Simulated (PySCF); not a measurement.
A PySCF script (with the pyscf-properties extension) for the NMR shieldings of SMILES C#[C][Al@@H-]([O]CC)[AsH2+]C, C₅H₁₂AlAsO, on a GFN2-xTB geometry:

```python
import basis_set_exchange as bse
import numpy as np
from pyscf import gto, dft
from pyscf.prop import nmr

atoms = """
C     1.689275   -3.054401    0.156186
C     1.071121   -2.168887   -0.393128
Al    0.066944   -0.804220   -1.394530
O    -1.531042   -0.533946   -1.086996
C    -2.822671   -0.163317   -0.720124
C    -2.787809    1.012298    0.250307
As    1.130950    1.038464    0.179680
C     3.074556    0.813814    0.200998
H     2.228813   -3.822363    0.641140
H     0.598012   -0.313678   -2.751657
H    -3.322081   -1.019992   -0.249977
H    -3.385538    0.113378   -1.620530
H    -3.795949    1.301578    0.534663
H    -2.287203    1.858021   -0.221457
H    -2.225361    0.733035    1.141901
H     0.864724    0.355369    1.479379
H     1.095913    2.380682    0.878438
H     3.530104    1.484724   -0.527879
H     3.500867    1.011104    1.183136
H     3.301226   -0.210983   -0.092285
"""
names = dict.fromkeys(["C", "Al", "O", "As", "H"], "pcSseg-1")
basis = {el: gto.basis.parse(bse.get_basis(n, elements=[el], fmt="nwchem")) for el, n in names.items()}
mol = gto.M(atom=atoms, basis=basis, charge=0, verbose=0)
mf = dft.RKS(mol, xc="PBE0")
mf.grids.level = 2
mf.grids.alignment = dft.numint.BLKSIZE   # the property module wants whole blocks of grid points
mf.conv_tol = 1e-9
mf.kernel()

calc = nmr.RKS(mf)   # GIAO
C = mf.mo_coeff
Co = C[:, mf.mo_occ > 0]
resp = mf.gen_response(singlet=True, hermi=2)
def vind(x):   # induced exchange potential for any number of trial vectors
    d = np.einsum("pi,xij,qj->xpq", C, 2 * x.reshape(-1, C.shape[1], Co.shape[1]), Co, optimize=True)
    return np.einsum("xpq,pi,qj->xij", resp(d - d.transpose(0, 2, 1)), C, Co, optimize=True).ravel()
mo1, _ = nmr.rhf.solve_mo1(calc, with_cphf=vind)
sigma = calc.kernel(mo1)
for i, s in enumerate(sigma):   # ppm
    print("%2d %-2s %9.2f" % (i, mol.atom_pure_symbol(i), np.trace(s) / 3))
```

Question: Give the expected output.

Answer: 
```
 0 C      85.44
 1 C      84.47
 2 Al    481.33
 3 O     283.35
 4 C     122.47
 5 C     163.75
 6 As   1723.88
 7 C     188.29
 8 H      30.08
 9 H      27.55
10 H      27.31
11 H      27.33
12 H      30.66
13 H      30.42
14 H      30.49
15 H      28.07
16 H      27.48
17 H      30.89
18 H      30.24
19 H      30.02
```

These numbers come from an equivalent density-fitted implementation of the same equations, which agrees with the script to about 0.01 ppm for H and up to a few tenths of a ppm for heavy atoms, so last digits may differ.

Relativistic effects, spin–orbit coupling among them, are left out; they matter for As and for the light atoms bonded to it.

Size and cost of the density-fitted run: 227 basis functions, 59 s wall time on 1 thread of an Arm Neoverse V1, shared host; peak memory 1.1 GiB.
